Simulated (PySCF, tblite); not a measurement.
Parent: `[CH3:1][O:2][CH2:3]/[P:4]=[P:5]/[CH2:6][CH2:7][PH2:8]` with C1–O2–C3–P4 81°, O2–C3–P4–P5 23°, P4–P5–C6–C7 -97°, P5–C6–C7–P8 -28°, C6–C7–P8–H -68° and -161°, C4H11OP3.

Computed geometry: GFN2-xTB, gas phase. One conformer each, not checked by frequencies here.

| coordinate of the parent | value |
| --- | --- |
| C1–O2 | 1.404 Å |
| O2–C3 | 1.402 Å |
| C3–P4 | 1.884 Å |
| P4=P5 | 2.032 Å |
| P5–C6 | 1.871 Å |
| C6–C7 | 1.526 Å |
| C7–P8 | 1.856 Å |
| C1–O2–C3 | 113.5° |
| O2–C3–P4 | 113.0° |
| C3–P4–P5 | 95.5° |
| P4–P5–C6 | 99.1° |
| P5–C6–C7 | 106.8° |
| C6–C7–P8 | 107.1° |

**Question.** How does the shared frame change in `[CH2:1]=[C:2]([CH3:3])/[P:4]=[P:5]/[CH2:6][CH2:7][PH2:8]` with C1–C2–P4–P5 45°, P4–P5–C6–C7 96°, P5–C6–C7–P8 29°, C6–C7–P8–H 161° and 68°, C5H11P3? Atoms pair as C3 = C2, P4 = P4, P5 = P5, C6 = C6, C7 = C7, P8 = P8 (parent first).

**Answer.** 
```json
{"parent": "C3–P4", "relative": "C2–P4", "value in the relative": "1.828 Å", "change": "-0.056"}
{"parent": "P4=P5", "relative": "P4=P5", "value in the relative": "2.033 Å", "change": "+0.001"}
{"parent": "P5–C6", "relative": "P5–C6", "value in the relative": "1.868 Å", "change": "-0.003"}
{"parent": "C6–C7", "relative": "C6–C7", "value in the relative": "1.527 Å", "change": "+0.001"}
{"parent": "C7–P8", "relative": "C7–P8", "value in the relative": "1.856 Å", "change": "0.000"}
{"parent": "C3–P4–P5", "relative": "C2–P4–P5", "value in the relative": "99.0°", "change": "+3.5"}
{"parent": "P4–P5–C6", "relative": "P4–P5–C6", "value in the relative": "99.0°", "change": "-0.1"}
{"parent": "P5–C6–C7", "relative": "P5–C6–C7", "value in the relative": "106.3°", "change": "-0.5"}
{"parent": "C6–C7–P8", "relative": "C6–C7–P8", "value in the relative": "107.1°", "change": "0.0"}
```

Of the parent's bonds, C3–P4 changes most (-0.056 Å). Bonds of the relative outside the shared frame: C1=C2 1.328, C2–C3 1.499 Å. Point group C1 → C1.

**Question.** How does the shared frame change in `[CH3:1][S:2][CH2:3]/[P:4]=[P:5]/[CH2:6][CH2:7][PH2:8]` with C1–S2–C3–P4 68°, S2–C3–P4–P5 26°, P4–P5–C6–C7 -130°, P5–C6–C7–P8 36°, C6–C7–P8–H 163° and 70°, C4H11P3S? Atoms pair as C3 = C3, P4 = P4, P5 = P5, C6 = C6, C7 = C7, P8 = P8 (parent first).

**Answer.** 
| parent | relative | value in the relative | change |
| --- | --- | --- | --- |
| C3–P4 | C3–P4 | 1.871 Å | -0.013 |
| P4=P5 | P4=P5 | 2.032 Å | 0.000 |
| P5–C6 | P5–C6 | 1.873 Å | +0.002 |
| C6–C7 | C6–C7 | 1.527 Å | +0.001 |
| C7–P8 | C7–P8 | 1.855 Å | -0.001 |
| C3–P4–P5 | C3–P4–P5 | 99.8° | +4.3 |
| P4–P5–C6 | P4–P5–C6 | 98.9° | -0.2 |
| P5–C6–C7 | P5–C6–C7 | 106.9° | +0.1 |
| C6–C7–P8 | C6–C7–P8 | 107.2° | +0.1 |

Of the parent's bonds, C3–P4 changes most (-0.013 Å). Bonds of the relative outside the shared frame: C1–S2 1.811, S2–C3 1.818 Å. Point group C1 → C1.

**Question.** How does the shared frame change in `[F:1][C:2]([F:3])([F:4])[CH2:5]/[P:6]=[P:7]/[CH2:8][CH2:9][PH2:10]` with C2–C5–P6–P7 -95°, P6–P7–C8–C9 1°, P7–C8–C9–P10 180°, C8–C9–P10–H -46° and 46°, C4H8F3P3? Atoms pair as C3 = C5, P4 = P6, P5 = P7, C6 = C8, C7 = C9, P8 = P10 (parent first).

**Answer.** 
```csv
parent,relative,value in the relative,change
C3–P4,C5–P6,1.886 Å,+0.002
P4=P5,P6=P7,2.030 Å,-0.002
P5–C6,P7–C8,1.865 Å,-0.006
C6–C7,C8–C9,1.518 Å,-0.008
C7–P8,C9–P10,1.864 Å,+0.008
C3–P4–P5,C5–P6–P7,97.1°,+1.6
P4–P5–C6,P6–P7–C8,102.3°,+3.2
P5–C6–C7,P7–C8–C9,117.3°,+10.5
C6–C7–P8,C8–C9–P10,113.6°,+6.5
```

Of the parent's bonds, C6–C7 and C7–P8 change most and about equally (-0.008 to +0.008 Å). Bonds of the relative outside the shared frame: F1–C2 1.342, C2–F3 1.343, C2–F4 1.343, C2–C5 1.505 Å. Point group C1 → C1.

**Question.** How does the shared frame change in `[OH:1][CH2:2][CH2:3][CH2:4]/[P:5]=[P:6]/[CH2:7][CH2:8][PH2:9]` with H–O1–C2–C3 57°, O1–C2–C3–C4 179°, C2–C3–C4–P5 59°, C3–C4–P5–P6 60°, P5–P6–C7–C8 -73°, C5H13OP3? Atoms pair as C3 = C4, P4 = P5, P5 = P6, C6 = C7, C7 = C8, P8 = P9 (parent first).

**Answer.** 
| parent | relative | value in the relative | change |
| --- | --- | --- | --- |
| C3–P4 | C4–P5 | 1.871 Å | -0.013 |
| P4=P5 | P5=P6 | 2.033 Å | +0.001 |
| P5–C6 | P6–C7 | 1.872 Å | +0.001 |
| C6–C7 | C7–C8 | 1.524 Å | -0.002 |
| C7–P8 | C8–P9 | 1.858 Å | +0.002 |
| C3–P4–P5 | C4–P5–P6 | 100.1° | +4.6 |
| P4–P5–C6 | P5–P6–C7 | 98.3° | -0.8 |
| P5–C6–C7 | P6–C7–C8 | 113.3° | +6.5 |
| C6–C7–P8 | C7–C8–P9 | 115.1° | +8.0 |

Of the parent's bonds, C3–P4 changes most (-0.013 Å). Bonds of the relative outside the shared frame: O1–C2 1.403, C2–C3 1.528, C3–C4 1.524 Å. Point group C1 → C1.

**Question.** How does the shared frame change in `[CH3:1][N:2]([CH3:3])/[P:4]=[P:5]/[CH2:6][CH2:7][PH2:8]` with C1–N2–P4–P5 -1°, P4–P5–C6–C7 -5°, P5–C6–C7–P8 -178°, C6–C7–P8–H -46° and 46°, C4H12NP3? Atoms pair as P4 = P4, P5 = P5, C6 = C6, C7 = C7, P8 = P8 (parent first).

**Answer.** 
```
  parent  relative  value in the relative  change
   P4=P5     P4=P5                2.042 Å  +0.010
   P5–C6     P5–C6                1.872 Å  +0.001
   C6–C7     C6–C7                1.517 Å  -0.009
   C7–P8     C7–P8                1.861 Å  +0.005
P4–P5–C6  P4–P5–C6                 100.3°    +1.2
P5–C6–C7  P5–C6–C7                 117.5°   +10.7
C6–C7–P8  C6–C7–P8                 113.7°    +6.6
```

Of the parent's bonds, P4–P5 and C6–C7 change most and about equally (-0.009 to +0.010 Å). Bonds of the relative outside the shared frame: C1–N2 1.440, N2–C3 1.444, N2–P4 1.674 Å. Point group C1 → C1.
